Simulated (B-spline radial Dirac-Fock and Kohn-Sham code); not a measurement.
Form factor and incoherent scattering function of Rn³⁷⁺

System: Rn³⁷⁺, 1s2 2s2 2p6 3s2 3p6 3d10 4s2 4p6 4d10 4f3.

Input file task.json (cfg lists n, l and occupation; rrms is the nuclear radius in fm):

```json
{"items": [{
  "Z": 86,
  "q": 37,
  "cfg": [[1, 0, 2], [2, 0, 2], [2, 1, 6], [3, 0, 2], [3, 1, 6], [3, 2, 10], [4, 0, 2], [4, 1, 6], [4, 2, 10], [4, 3, 3]],
  "A": 222,
  "rrms": 5.6915,
  "do": ["scatter"],
  "s": [0.0, 0.08, 0.1, 0.13, 0.16, 0.19, 0.24, 0.3, 0.37, 0.46, 0.57, 0.71, 0.88, 1.1, 1.36, 1.69, 2.1, 2.61, 3.25, 4.03, 5.01, 6.23, 7.74],
  "pz": [0, 0.1, 0.2, 0.3, 0.4, 0.5, 0.6, 0.8, 1.0, 1.2, 1.4, 1.6, 1.8, 2.0, 2.5, 3.0, 4.0, 5.0, 7.0, 10.0, 15.0, 20.0, 30.0, 40.0, 60.0, 100.0],
  "hv_scatter": [1000, 8047.8, 10000, 17479.3, 20000, 50000, 200000, 500000]
}]}
```

Launch: `python xray_run.py task.json out`

These are calculated numbers from a radial atomic solver; the model is Dirac-Fock orbitals of the configuration average with a finite nucleus. f₀ is the Fourier transform of the spherical electron density, S the Waller-Hartree incoherent function, and s = sin θ/λ. The electron scattering factor follows from the Mott-Bethe formula f_e = 0.023934 Å⁻¹·(Z − f₀)/s².

```
s (Å⁻¹)      f₀       S  f_e (Å)
      0  49.000   0.000        –
   0.08  48.833   0.129  138.992
    0.1  48.740   0.201   89.178
   0.13  48.562   0.339   53.021
   0.16  48.338   0.510   35.211
   0.19  48.071   0.715   25.147
   0.24  47.530   1.125   15.985
    0.3  46.734   1.724   10.442
   0.37  45.617   2.551    7.060
   0.46  43.924   3.778    4.759
   0.57  41.545   5.452    3.275
   0.71  38.198   7.724    2.270
   0.88  33.972  10.498    1.608
    1.1  28.790  13.889    1.132
   1.36  23.699  17.502    0.806
   1.69  19.162  21.536    0.560
    2.1  15.807  25.771    0.381
   2.61  13.190  29.854    0.256
   3.25  10.423  33.522    0.171
   4.03   7.651  36.700    0.115
   5.01   5.639  39.580    0.077
   6.23   4.536  42.116    0.050
   7.74   3.655  44.219    0.033
```

f₀ starts at the number of electrons, 49, and has fallen to half at s ≈ 1.32 Å⁻¹. The sum of ⟨r²⟩ over the electrons is 3.544 bohr². For an ion f_e diverges as s goes to zero, because of the net charge.
